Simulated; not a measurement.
The numbers below are computed, except where a source is named.
All-electron atom: Mc in [Rn] 5f14 6d9 7s2 7p4 (a chosen configuration; the ground configuration is not known).

Level of theory: Dirac Kohn-Sham, BLYP, spin-unpolarised, spherical densities, finite nucleus; open shells fill j = l - 1/2 first; Fermi nuclear charge, rms radius 6.1 fm (estimated from 0.836 A^(1/3) + 0.57 fm) (a radial shooting solver on a logarithmic mesh with Libxc functionals).

Energy parts (eV):
part                       energy
total                 -1387271.93
kinetic                2045373.08
electron-nucleus      -3901184.79
Hartree                 488807.89
exchange-correlation    -20268.10

Orbitals (lengths in bohr, moments of r in powers of bohr; r(max) is where P^2 peaks):
orbital  occ.  eigenvalue (eV)   <1/r>    r(max)       <r>
1s1/2       2        -205909.6   199.5  0.004891  0.009320
2s1/2       2        -42405.66   54.06   0.03282   0.03817
2p1/2       2        -41465.25   55.28   0.02088   0.02927
2p3/2       4        -28814.33   29.69   0.03349   0.04324
3s1/2       2        -11439.08   18.75   0.09505    0.1017
3p1/2       2        -10948.46   18.94   0.08598   0.09356
3p3/2       4        -7875.419   12.14    0.1103    0.1185
3d3/2       4        -7077.493   12.04   0.08314    0.1008
3d5/2       6        -6571.542   11.10   0.08898    0.1074
4s1/2       2        -3316.567   7.932    0.2108    0.2183
4p1/2       2        -3069.230   7.900    0.2046    0.2133
4p3/2       4        -2185.942   5.596    0.2489    0.2584
4d3/2       4        -1795.428   5.429    0.2348    0.2494
4d5/2       6        -1657.258   5.090    0.2460    0.2611
4f5/2       6        -1145.826   4.881    0.2002    0.2401
4f7/2       8        -1104.814   4.755    0.2049    0.2455
5s1/2       2        -888.5323   3.667    0.4187    0.4300
5p1/2       2        -775.2985   3.579    0.4209    0.4352
5p3/2       4        -517.3065   2.686    0.5030    0.5223
5d3/2       4        -350.9244   2.487    0.5175    0.5488
5d5/2       6        -315.1404   2.347    0.5399    0.5740
6s1/2       2        -176.9933   1.654    0.8202    0.8643
6p1/2       2        -134.3055   1.549    0.8549    0.9134
5f5/2       6        -117.1278   1.998    0.5727    0.6499
5f7/2       8        -109.1834   1.945    0.5846    0.6651
6p3/2       4         -76.5140   1.169     1.043     1.132
6d3/2       4         -26.1747  0.9300     1.211     1.402
6d5/2       5         -21.0782  0.8643     1.281     1.499
7s1/2       2         -19.0751  0.6418     1.800     2.036
7p1/2       2          -9.1866  0.5302     2.053     2.442
7p3/2       2          -3.5230  0.3588     2.809     3.517

The highest occupied level is 7p3/2 at -3.523 eV. Summed over all electrons, <r^2> = 97.80 bohr^2, which gives a Langevin (diamagnetic) susceptibility term of -77.5 x 10^-6 cm^3/mol.

Run time: the calculation behind this needed 0.22 s of wall time on one thread (processor not recorded).
